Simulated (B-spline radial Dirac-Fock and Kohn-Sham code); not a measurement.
**Radiative decay of the 1s hole in Fm⁴⁺**

System: Fm⁴⁺, configuration [Rn] 5f10.

These are calculated numbers from a radial finite-basis atomic code; the model is independent-particle radiative and Coulomb Auger rates from relativistic LDA hole-state orbitals, with Dirac-Fock energies.

```csv
line,multipole,energy (eV),width (meV),share (%)
K-L1,M1,114334.1,277,0.219
Kα2,E1,115277.6,38500,30.4
Kα1,E1,121052.1,59100,46.7
K-M1,M1,134703.1,89.5,0.0707
Kβ3,E1,135132.8,6830,5.39
Kβ1,E1,136502.8,13700,10.9
Kβ5'',E2,137163.5,290,0.229
Kβ5',E2,137423.8,313,0.248
K-N1,M1,139959.4,27.0,0.0213
Kβ2'',E1,140158.9,1750,1.38
Kβ2',E1,140533.9,3710,2.93
K-N4,E2,140846.7,90.6,0.0716
K-N5,E2,140913.3,98.7,0.0780
K-O2,E1,141545.5,457,0.361
K-O3,E1,141641.1,967,0.764
K-O4,E2,141766.2,21.3,0.0168
K-O5,E2,141780.6,23.0,0.0181
K-P2,E1,141888.7,86.3,0.0682
K-P3,E1,141906.3,170,0.134
```

The listed lines hold 100.0 % of the radiative rate. The radiative width is 127 eV in the length form and 130 eV in the velocity form; the two differ because the transition energies are not eigenvalue differences of the potential that gave the orbitals. Kα2/Kα1 is 0.652 and Kβ/Kα is 0.293.
